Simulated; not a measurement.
`BCC=O` + `CC(C)N` → `BNC(C)C` + `CC=O`  (ligand exchange at a B–C bond)

Gas-phase electronic energies from the program, PBE0-D4/def2-TZVP geometries. CCSD(T)/CBS adds triple-zeta CCSD(T) − MP2 to the extrapolated MP2 energy (def2 sets, frozen cores). This one scheme is used for every species. Each species was taken in one conformer, which may not be the lowest.

```csv
species,CCSD/def2-TZVPP energy (Eh)
`BCC=O`,-178.92485
`CC(C)N`,-174.15794
`BNC(C)C`,-199.57295
`CC=O`,-153.56679
```

Question: Work out ΔE.

Answer: ΔE = (-199.57295) + (-153.56679) − (-178.92485) − (-174.15794) = -0.05695 Eh = -149.5 kJ/mol. CCSD(T)/CBS gives -149.2 kJ/mol.

Largest T1 diagnostic among the species: 0.014.

From BLYP to BHLYP (50 % exact exchange), in def2-TZVPP and without D4, ΔE moves by +3.2 kJ/mol. In def2-TZVPP, CCSD(T) changes the Hartree–Fock value by −8.2 kJ/mol (the triples alone add −1.9 kJ/mol) and MP2 changes it by −9.0 kJ/mol.

Wall-clock times of runs on species here: PBE0-D4/def2-TZVP vibrational analysis (4 runs), 21 s to 2.9 min each. They ran on 2 to 4 threads of Arm Neoverse V1 or Arm Neoverse V2. Shared hosts; development build.
